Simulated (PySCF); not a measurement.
## Ionisation energy of At by level of theory

At [Xe] 4f14 5d10 6s2 6p5 (2P) → At⁺ [Xe] 4f14 5d10 6s2 6p4 (3P), as a difference of total energies. All numbers are calculated (PySCF 2.14, a scalar-relativistic core potential, in cc-pVTZ-PP with ECP60MDF (5s4p3d1f, 39 functions)). Correlated levels: valence: 5s2 5p6 5d10 frozen. The calculations carry no spin-orbit coupling.

```csv
method,ionisation energy (eV)
UHF,9.036
MN15,9.946
TPSS,9.993
MP2 (valence),9.712
SCS-MP2 (valence),9.714
CCSD (valence),9.747
CCSD(T) (valence),9.776
```

**Question.** How much does correlation contribute at CCSD(T) (valence)?

**Answer.** 9.776 − (9.036) = 0.740 eV, measured against UHF.

Spin-orbit coupling is strong in these open shells (close to jj coupling). The scalar numbers leave it out and a first-order estimate fails, so it can dominate the gap to the real levels.

Errors of the correlated levels include the incompleteness of this basis and the frozen core.

For comparison: 9.318 eV (measured; NIST Atomic Spectra Database, ionization energies).
